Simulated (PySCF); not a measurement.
PySCF was given this input:
```python
from pyscf import gto, scf, mp

mol = gto.M(
    atom='''
B    -0.190393    0.182075   -0.244475
Cl    1.574003    0.614552    0.154417
Cl   -0.984474   -0.706332    1.189061
O    -0.944110    1.170090   -0.842188
H    -1.082361    1.970713   -0.340417
N    -0.050460   -0.997949   -1.385165
H    -0.955055   -1.100146   -1.843859
H     0.214761   -1.873086   -0.934838
H     0.658734   -0.722670   -2.063973
''',
    basis='def2-svp',
    charge=0,
    spin=0,
    verbose=4,
    max_memory=1800,
)

mf = scf.RHF(mol)
mf.kernel()

pt = mp.MP2(mf, frozen=13)
pt.kernel()
print('E(MP2) = %.10f' % pt.e_tot)
```

### Question
What SCF-reference dipole moment does MP2/def2-SVP (PySCF) give?

### Answer
5.22 D

### Question
Predict the total energy from MP2/def2-SVP.

### Answer
-1075.8116 Eh

### Question
Estimate the SCF-reference HOMO-LUMO gap that MP2/def2-SVP returns for this input.

### Answer
14.42 eV

### Question
What SCF-reference Mulliken (on the basis functions themselves) charges in atom order does MP2/def2-SVP give?

### Answer
B1 0.41, Cl2 -0.36, Cl3 -0.37, O4 -0.32, H5 0.21, N6 -0.12, H7 0.18, H8 0.18, H9 0.18

### Question
Predict the number of basis functions from MP2/def2-SVP.

### Answer
98

### Question
What MP2 correlation energy does MP2/def2-SVP give?

### Answer
-0.7263 Eh
